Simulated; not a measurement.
Species: the mendelevium ion Md72+. Configuration: [Ar] 3d10 4s1. Calculated with a radial shooting solver on a logarithmic mesh with Libxc functionals: scalar-relativistic Kohn-Sham, LDA (Slater exchange, VWN5 correlation), spin-polarised, spherical densities, finite nucleus; open shells are filled with parallel spins first (spin-orbit coupling, left out, can overturn this in heavy ions); Fermi nuclear charge, rms radius 5.89 fm (estimated from 0.836 A^(1/3) + 0.57 fm).

Normalised radial functions P(r) = r R(r), r in bohr:

```
   r/bohr * 3s down, o 4s up (the largest magnitude, 3.2, reaches the edge; | marks zero, & curves that meet)
0.0005603                             |  o *
0.0007065                             |  o *
 0.000891                             |   o *
 0.001124                             |   o  *
 0.001417                             |    o  *
 0.001787                             |    o   *
 0.002254                             |     o  *
 0.002865                             |     o   *
 0.003613                             |     o    *
 0.004557                             |     o    *
 0.005747                             |     o   *
 0.007247                             |    o   *
  0.00914                             |  o  *
  0.01153                             |o *
  0.01465                           & |
  0.01848                     *  o    |
   0.0233                *    o       |
  0.02939             *      o        |
  0.03706              *      o       |
  0.04674                   *     o   |
  0.05895                             * o
  0.07494                             |         o  *
   0.0945                             |            o         *
   0.1192                             |        o                 *
   0.1503                           o |                      *
   0.1895               o             |             *
    0.239        o                    |     *
   0.3015            o                | *
   0.3832                    o        *
   0.4833                          o  *
   0.6095                             &
   0.7686                             &
```

3s down: eigenvalue -12019.8 eV, 2 radial nodes at r = 0.0131, 0.0585 bohr, <r> = 0.126 bohr, 90 % of the charge inside 0.185 bohr. 4s up: eigenvalue -6023.9 eV, 3 radial nodes at r = 0.0129, 0.0548, 0.145 bohr, <r> = 0.247 bohr, 90 % of the charge inside 0.349 bohr.

Time and hardware: the run behind this took 0.15 s on one thread (processor not recorded).
